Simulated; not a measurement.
**Molecular dynamics of FH$_{6}$InO$_{2}$Si**

Input file:

```yaml
crystal:
  periodic: [false, false, false]
  atoms:
    - { symbol: In, position_ang: [0.714719, 0.627111, -0.489765] }
    - { symbol: F, position_ang: [1.7566, -1.13519, 0.111659] }
    - { symbol: O, position_ang: [0.351143, 0.616269, -2.439805] }
    - { symbol: O, position_ang: [1.216781, 2.202256, 0.613929] }
    - { symbol: H, position_ang: [0.545867, -1.252541, 0.391551] }
    - { symbol: Si, position_ang: [-1.233344, -1.102689, 0.687605] }
    - { symbol: H, position_ang: [0.272642, 1.513193, -2.787547] }
    - { symbol: H, position_ang: [1.59642, 1.939808, 1.461148] }
    - { symbol: H, position_ang: [-2.024201, 0.145393, 0.393472] }
    - { symbol: H, position_ang: [-1.848839, -2.210328, -0.099223] }
    - { symbol: H, position_ang: [-1.347684, -1.343282, 2.157075] }
basis:
  gaussian: { orbitals: def2-SVP }
hamiltonian:
  xc: pbe0
md:
  timestep: 0.5
  n_steps: 200
  ensemble: nve
  temperature: 100.0
  initial_velocities: maxwell_boltzmann
  seed: 10956
```

Command:

```bash
$ dft run input.yaml --threads 2 --pin off --max-ram 3072MiB --backend cpu --events-out ev --progress --plain --runs-dir out
```

It starts at the highest image of a converged band, a first-order saddle point between two minima.

Output, in part (one step line in 7, the closing report, with atoms numbered from 0):

```
md step     0: t =     0.00 fs  T =   100.0 K  F+E_penalty+E_count = -19941.35395958 eV  E_kin = 0.116334 eV  conserved = -19941.23762558 eV  (28 SCF iters)
md step     7: t =     3.50 fs  T =    74.8 K  F+E_penalty+E_count = -19941.32425507 eV  E_kin = 0.087072 eV  conserved = -19941.23718315 eV  (26 SCF iters)
md step    14: t =     7.00 fs  T =    63.6 K  F+E_penalty+E_count = -19941.31085998 eV  E_kin = 0.073947 eV  conserved = -19941.23691249 eV  (25 SCF iters)
md step    21: t =    10.50 fs  T =    73.7 K  F+E_penalty+E_count = -19941.32248495 eV  E_kin = 0.085788 eV  conserved = -19941.23669646 eV  (33 SCF iters)
md step    28: t =    14.00 fs  T =   172.3 K  F+E_penalty+E_count = -19941.43792162 eV  E_kin = 0.200426 eV  conserved = -19941.23749539 eV  (33 SCF iters)
md step    35: t =    17.50 fs  T =   206.5 K  F+E_penalty+E_count = -19941.47723306 eV  E_kin = 0.240211 eV  conserved = -19941.23702199 eV  (28 SCF iters)
md step    42: t =    21.00 fs  T =   298.0 K  F+E_penalty+E_count = -19941.58428867 eV  E_kin = 0.346630 eV  conserved = -19941.23765871 eV  (33 SCF iters)
md step    49: t =    24.50 fs  T =   393.0 K  F+E_penalty+E_count = -19941.69499169 eV  E_kin = 0.457139 eV  conserved = -19941.23785275 eV  (33 SCF iters)
md step    56: t =    28.00 fs  T =   454.8 K  F+E_penalty+E_count = -19941.76592673 eV  E_kin = 0.529122 eV  conserved = -19941.23680512 eV  (33 SCF iters)
md step    63: t =    31.50 fs  T =   545.5 K  F+E_penalty+E_count = -19941.87103782 eV  E_kin = 0.634632 eV  conserved = -19941.23640558 eV  (33 SCF iters)
md step    70: t =    35.00 fs  T =   668.4 K  F+E_penalty+E_count = -19942.01561007 eV  E_kin = 0.777591 eV  conserved = -19941.23801869 eV  (33 SCF iters)
md step    77: t =    38.50 fs  T =   761.5 K  F+E_penalty+E_count = -19942.12461436 eV  E_kin = 0.885856 eV  conserved = -19941.23875801 eV  (33 SCF iters)
md step    84: t =    42.00 fs  T =   785.3 K  F+E_penalty+E_count = -19942.15217406 eV  E_kin = 0.913530 eV  conserved = -19941.23864373 eV  (33 SCF iters)
md step    91: t =    45.50 fs  T =   775.2 K  F+E_penalty+E_count = -19942.13989480 eV  E_kin = 0.901778 eV  conserved = -19941.23811691 eV  (32 SCF iters)
md step    98: t =    49.00 fs  T =   720.4 K  F+E_penalty+E_count = -19942.07433888 eV  E_kin = 0.838116 eV  conserved = -19941.23622285 eV  (33 SCF iters)
md step   105: t =    52.50 fs  T =   722.4 K  F+E_penalty+E_count = -19942.07647486 eV  E_kin = 0.840421 eV  conserved = -19941.23605354 eV  (32 SCF iters)
md step   112: t =    56.00 fs  T =   733.2 K  F+E_penalty+E_count = -19942.09030690 eV  E_kin = 0.853003 eV  conserved = -19941.23730383 eV  (33 SCF iters)
md step   119: t =    59.50 fs  T =   787.8 K  F+E_penalty+E_count = -19942.15577328 eV  E_kin = 0.916425 eV  conserved = -19941.23934863 eV  (32 SCF iters)
md step   126: t =    63.00 fs  T =   791.1 K  F+E_penalty+E_count = -19942.15911071 eV  E_kin = 0.920265 eV  conserved = -19941.23884619 eV  (33 SCF iters)
md step   133: t =    66.50 fs  T =   791.4 K  F+E_penalty+E_count = -19942.15837447 eV  E_kin = 0.920613 eV  conserved = -19941.23776140 eV  (32 SCF iters)
md step   140: t =    70.00 fs  T =   790.6 K  F+E_penalty+E_count = -19942.15731016 eV  E_kin = 0.919707 eV  conserved = -19941.23760306 eV  (32 SCF iters)
md step   147: t =    73.50 fs  T =   765.4 K  F+E_penalty+E_count = -19942.12711779 eV  E_kin = 0.890374 eV  conserved = -19941.23674364 eV  (33 SCF iters)
md step   154: t =    77.00 fs  T =   753.0 K  F+E_penalty+E_count = -19942.11249938 eV  E_kin = 0.876021 eV  conserved = -19941.23647842 eV  (32 SCF iters)
md step   161: t =    80.50 fs  T =   710.6 K  F+E_penalty+E_count = -19942.06384109 eV  E_kin = 0.826725 eV  conserved = -19941.23711564 eV  (28 SCF iters)
md step   168: t =    84.00 fs  T =   701.4 K  F+E_penalty+E_count = -19942.05481893 eV  E_kin = 0.816012 eV  conserved = -19941.23880657 eV  (31 SCF iters)
md step   175: t =    87.50 fs  T =   652.9 K  F+E_penalty+E_count = -19941.99803863 eV  E_kin = 0.759586 eV  conserved = -19941.23845242 eV  (25 SCF iters)
md step   182: t =    91.00 fs  T =   625.2 K  F+E_penalty+E_count = -19941.96560367 eV  E_kin = 0.727291 eV  conserved = -19941.23831257 eV  (26 SCF iters)
md step   189: t =    94.50 fs  T =   604.6 K  F+E_penalty+E_count = -19941.94189343 eV  E_kin = 0.703402 eV  conserved = -19941.23849128 eV  (26 SCF iters)
md step   196: t =    98.00 fs  T =   587.3 K  F+E_penalty+E_count = -19941.92028214 eV  E_kin = 0.683237 eV  conserved = -19941.23704558 eV  (26 SCF iters)
md step   200: t =   100.00 fs  T =   642.1 K  F+E_penalty+E_count = -19941.98566919 eV  E_kin = 0.746938 eV  conserved = -19941.23873124 eV  (29 SCF iters)
Total energy: -19941.98571042 eV, -732.8544576947 hartree
Atom 0 at     0.360065     0.694131    -0.430634 Å, force     1.761762     0.219900    -0.784740 eV/Å
Atom 1 at     2.739114    -1.759040     0.146565 Å, force    -0.340611     0.581369     0.533636 eV/Å
Atom 2 at     0.921100     0.766435    -2.409355 Å, force    -0.800847    -0.426953     0.898943 eV/Å
Atom 3 at     1.717300     2.047969     0.248541 Å, force    -0.401457    -0.525138    -1.440721 eV/Å
Atom 4 at     2.994918    -2.382536    -0.465288 Å, force     0.198311    -0.460992    -0.553409 eV/Å
Atom 5 at    -1.204634    -0.919671     0.651809 Å, force    -1.021897     0.122629    -1.093314 eV/Å
Atom 6 at     1.684149     1.345277    -2.397781 Å, force     0.351630     0.335850    -0.060222 eV/Å
Atom 7 at     1.681920     2.286739     1.155788 Å, force    -0.104219     0.281591     1.362579 eV/Å
Atom 8 at    -2.376980    -0.500513    -0.212292 Å, force    -0.037016    -0.143966     0.207321 eV/Å
Atom 9 at    -1.106343    -2.390192     0.362025 Å, force     0.319436     0.210722     0.337494 eV/Å
Atom 10 at    -1.594585    -0.476361     1.994160 Å, force     0.074908    -0.195012     0.592432 eV/Å
Dipole moment:    -0.120017    -0.510024     0.478727 e Å
```

The run went to its last step. The conserved energy stayed within 0.17 meV per atom of its start (net change -0.1 meV per atom), so the integration is sound. The system heated up, since it started high on the potential surface and ran downhill. A run of 0.1 ps of so small a system gives no equilibrium averages. The orbitals stay closed-shell, which can raise the energy where a bond breaks towards radicals; this wasn't checked here.

The step under study would form In1–Si6, F2–H5 and break In1–F2, H5–Si6. These pairs go: In1–Si6 2.86 → 2.49 Å, F2–H5 1.25 → 0.91 Å, In1–F2 2.13 → 3.47 Å, H5–Si6 1.81 → 4.59 Å. In the last frame they stand as after the step (other bonds may differ from the relaxed reactants and products). Also parted: In1–H5 2.08 → 4.05 Å. It ends as FH + H5InO2Si. Pairs count as bonded within 1.25 times the sum of covalent radii (0.12 Å more for H–H).

Last frame:

```xyz
11
Properties=species:S:1:pos:R:3
In 0.360 0.694 -0.431
F 2.739 -1.759 0.147
O 0.921 0.766 -2.409
O 1.717 2.048 0.248
H 2.995 -2.382 -0.465
Si -1.205 -0.920 0.652
H 1.684 1.345 -2.398
H 1.682 2.287 1.156
H -2.377 -0.500 -0.212
H -1.106 -2.390 0.362
H -1.595 -0.476 1.994
```

The run took 23 min on 2 threads of Arm Neoverse N1, with other jobs on the host, peak memory 0.28 GiB.
